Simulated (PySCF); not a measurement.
Species: TiF4(en), C₂H₈F₄N₂Ti (singlet state).
SMILES: `[F][Ti]1([F])([F])([F])<-[NH2]CC[NH2]->1`

The closed-shell ground state was solved at several levels (PySCF, density fitting, gas phase, non-relativistic). Isolated species at its PBE0-D3(BJ)/def2-SVP geometry, gas phase.

```
                          level  basis functions  total energy (Eh)  HOMO (eV)  LUMO (eV)  gap (eV)  dipole (D)
  PBE/pcSseg-1 (pcSseg-2 on Ti)              249         -1438.8802      -7.28      -2.39      4.89        7.01
B3LYP/pcSseg-1 (pcSseg-2 on Ti)              249         -1439.7196      -8.68      -1.81      6.87        7.26
     PBE/pcJ-1 (pcSseg-1 on Ti)              341         -1438.8212      -7.23      -2.40      4.83        6.98
            CAM-B3LYP/def2-SVPD              270         -1439.0551     -10.41      -0.62      9.79        7.31
```

Q: Estimate the row for PBE0/pcSseg-1 (pcSseg-2 on Ti), a basis of 249 functions; the other rows only guide the guess.

A: Total energy -1438.8853 Eh, HOMO -8.95 eV, LUMO -1.50 eV, gap 7.45 eV, dipole 7.32 D.

Q: Over all these levels, which gives the widest orbital gap and which the narrowest?

A: CAM-B3LYP/def2-SVPD (range-separated hybrid) has the widest, 9.79 eV, and PBE/pcJ-1 (pcSseg-1 on Ti) (GGA) the narrowest, 4.83 eV. Functional and basis both differ between the two, so the spread mixes both effects.

Q: In the pcSseg-1 (pcSseg-2 on Ti) basis, how does the gap go with the fixed share of exact exchange?

A: PBE (0 %) 4.89 eV; B3LYP (20 %) 6.87 eV; PBE0 (25 %) 7.45 eV. Each rise in the share widens the gap here.

Q: How far do the dipole and the HOMO energy spread over the levels?

A: The dipole runs from 6.98 to 7.32 D (mean 7.18 D) and the HOMO from -10.41 to -7.23 eV.

Wall time of the runs with 17 atoms in the input: B3LYP/pcSseg-1 Ti:pcSseg-2 NMR shielding, 57 s; PBE0/pcSseg-1 Ti:pcSseg-2 NMR shielding, 70 s; PBE/pcSseg-1 Ti:pcSseg-2 NMR shielding, 82 s; PBE/pcJ-1 Ti:pcSseg-1 indirect spin-spin coupling, 1.8 min; TDDFT CAM-B3LYP/def2-SVPD, 2.4 min. They ran on 2 threads of AMD EPYC 7R43. This isn't a like-for-like benchmark. The hosts were shared, so the times are rough.
